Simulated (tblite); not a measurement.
C₅H₁₂BP.
Bonds: C1–C2 (double), C2–B3, B3–C4, B3–P5, B3–C6, C6–C7 (double). Hydrogens: H8, H9 on C1; H10 on C2; H11, H12, H13 on C4; H14, H15, H16 on P5; H17 on C6; H18, H19 on C7.
Bond orders are those of one Lewis drawing.

Computed with GFN2-xTB (tblite), gas phase: L-BFGS steps from a force-field or distance-geometry start until the largest atomic force falls under 0.01 eV/Å.

At the end of the run (lengths in Å): B3–P5 1.994, C2–B3 1.613, P5–H15 1.380, B3–C4 1.628, C4–H11 1.090, C4–H12 1.088, P5–H16 1.382, C2–B3–P5 96.8°, C4–B3–P5 106.2°, C1–C2–B3 125.3°, C2–B3–C6 115.2°, C1–C2–B3–C4 158°, C2–B3–C6–C7 -114°, H10–C2–B3–C4 -21°, H17–C6–B3–C2 67°.

**Question.** These geometries were met on the way; a selection of coordinates is given. Order them by energy above the end point, lowest first.
A. B3–P5 1.997, C2–B3 1.604, P5–H15 1.384, B3–C4 1.637, C4–H11 1.091, C4–H12 1.087, P5–H16 1.382, C2–B3–P5 104.6°, C4–B3–P5 100.5°, C1–C2–B3 125.8°, C2–B3–C6 114.0°, C1–C2–B3–C4 110°, C2–B3–C6–C7 -73°, H10–C2–B3–C4 -66°, H17–C6–B3–C2 104°
B. B3–P5 1.896, C2–B3 1.615, P5–H15 1.417, B3–C4 1.599, C4–H11 1.116, C4–H12 1.112, P5–H16 1.406, C2–B3–P5 109.0°, C4–B3–P5 108.5°, C1–C2–B3 121.5°, C2–B3–C6 110.1°, C1–C2–B3–C4 64°, C2–B3–C6–C7 -56°, H10–C2–B3–C4 -116°, H17–C6–B3–C2 124°
C. B3–P5 2.005, C2–B3 1.602, P5–H15 1.383, B3–C4 1.626, C4–H11 1.090, C4–H12 1.087, P5–H16 1.388, C2–B3–P5 106.0°, C4–B3–P5 104.5°, C1–C2–B3 123.5°, C2–B3–C6 113.0°, C1–C2–B3–C4 70°, C2–B3–C6–C7 -51°, H10–C2–B3–C4 -110°, H17–C6–B3–C2 126°
D. B3–P5 1.898, C2–B3 1.601, P5–H15 1.373, B3–C4 1.615, C4–H11 1.098, C4–H12 1.089, P5–H16 1.371, C2–B3–P5 106.0°, C4–B3–P5 105.0°, C1–C2–B3 119.9°, C2–B3–C6 113.5°, C1–C2–B3–C4 68°, C2–B3–C6–C7 -49°, H10–C2–B3–C4 -111°, H17–C6–B3–C2 126°
E. B3–P5 1.902, C2–B3 1.576, P5–H15 1.376, B3–C4 1.626, C4–H11 1.072, C4–H12 1.070, P5–H16 1.392, C2–B3–P5 107.7°, C4–B3–P5 106.1°, C1–C2–B3 121.3°, C2–B3–C6 112.5°, C1–C2–B3–C4 66°, C2–B3–C6–C7 -51°, H10–C2–B3–C4 -113°, H17–C6–B3–C2 124°

**Answer.** A (0.077 eV), C (0.126 eV), D (0.205 eV), E (0.331 eV), B (0.652 eV).

```json
{"step": "92", "E above end (eV)": "0.077", "rms distance from the end, all atoms (Å)": "0.644", "largest force (eV/Å)": "0.094", "rms shift of all bonds from the end (Å)": "0.005"}
{"step": "21", "E above end (eV)": "0.126", "rms distance from the end, all atoms (Å)": "0.939", "largest force (eV/Å)": "0.059", "rms shift of all bonds from the end (Å)": "0.006"}
{"step": "6", "E above end (eV)": "0.205", "rms distance from the end, all atoms (Å)": "0.945", "largest force (eV/Å)": "0.466", "rms shift of all bonds from the end (Å)": "0.024"}
{"step": "3", "E above end (eV)": "0.331", "rms distance from the end, all atoms (Å)": "0.947", "largest force (eV/Å)": "0.669", "rms shift of all bonds from the end (Å)": "0.026"}
{"step": "0", "E above end (eV)": "0.652", "rms distance from the end, all atoms (Å)": "0.954", "largest force (eV/Å)": "1.364", "rms shift of all bonds from the end (Å)": "0.029"}
```

Rows stand in the order of the answer.

The GFN2-xTB geometry optimisation behind this (19 atoms in its input) took 2.2 s of wall time on one thread of Arm Neoverse N1, with a peak memory of 0.18 GiB. The host was shared with other jobs.
